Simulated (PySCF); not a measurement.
## Radial density of Md(97+) (mendelevium, charge +97)

TPSS, [He] 2s2, closed-shell 1S. All numbers are calculated (PySCF 2.14, scalar relativity by spin-free X2C-1e, in an uncontracted even-tempered set (17 s from 97 bohr⁻², ratio 2.2; 8 p from 150 bohr⁻², ratio 2.4; 5 d from 440 bohr⁻², ratio 2.4; 5 f from 660 bohr⁻², ratio 2.4; 4 g from 990 bohr⁻², ratio 2.4)).

```tsv
r (bohr)	4πr²ρ (e/bohr)
0.0152	63.97
0.0256	37.81
0.0430	44.05
0.0723	14.59
0.122	0.4912
0.205	0.0004697
```

Densities and radii are taken from the X2C orbitals without a picture-change correction, which distorts them close to the nucleus.
